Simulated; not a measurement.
Input for the program:
Input:
```yaml
crystal:
  periodic: [false, false, false]
  atoms:
    - {symbol: Br, position_ang: [1.88985705, -0.40657397, -0.16942869]}
    - {symbol: C, position_ang: [-0.00000000, 0.00000000, 0.00000000]}
    - {symbol: Br, position_ang: [-0.29724605, 1.87434458, -0.40502511]}
    - {symbol: Br, position_ang: [-0.58108731, -0.36980271, 1.81415315]}
    - {symbol: Br, position_ang: [-1.01152370, -1.09796790, -1.23969935]}
basis:
  gaussian:
    orbitals: def2-SV_P_.json
hamiltonian:
  xc: r2scan
```
The basis file holds def2-SV(P) in the JSON format of the Basis Set Exchange.

**Question.** What is the computed number of basis functions (R2SCAN/def2-SV(P))?

**Answer.** 142

**Question.** What total energy does R2SCAN/def2-SV(P) give?

**Answer.** -10333.369004 Ha
